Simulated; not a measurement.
Values are calculated unless marked as measured or tabulated.
Trend from O4+ to Po4+: ionisation energy by Delta-SCF between NIST ground configurations, and size. Code: a radial shooting solver on a logarithmic mesh with Libxc functionals. Model: scalar-relativistic Kohn-Sham, PBE, spin-polarised, spherical densities, finite nucleus; open shells are filled with parallel spins first (spin-orbit coupling, left out, can overturn this in heavy ions); Fermi nuclear charge, rms radius of each element as measured or else 0.836 A^(1/3) + 0.57 fm.

| species | configuration | configuration of the ion | IE (eV) | NIST (eV) | kind | -e(HOMO) (eV) | outermost | <r> outermost (bohr) |
|---|---|---|---|---|---|---|---|---|
| O4+ | [He] 2s2 | [He] 2s1 | 112.70 | 113.90 | exp. | 102.72 (2s) | 2s | 0.931 |
| S4+ | [Ne] 3s2 | [Ne] 3s1 | 72.559 | 72.595 | exp. | 65.926 (3s) | 3s | 1.47 |
| Se4+ | [Ar] 3d10 4s2 | [Ar] 3d10 4s1 | 68.126 | 68.3 | semi-emp. | 61.723 (4s) | 4s | 1.59 |
| Te4+ | [Kr] 4d10 5s2 | [Kr] 4d10 5s1 | 58.775 | 59 | exp. | 53.237 (5s) | 5s | 1.87 |
| Po4+ | [Hg] | [Xe] 4f14 5d10 6s1 | 59.359 | 57 | theory | 53.828 (6s) | 6s | 1.88 |

Reference values: NIST Atomic Spectra Database (exp. = measured, semi-emp. = semi-empirical, theory = theoretical value adopted there).

Cost: 10 timed runs behind this took 0.04 to 0.26 s of wall time each (median 0.15 s), on one thread (processor not recorded).
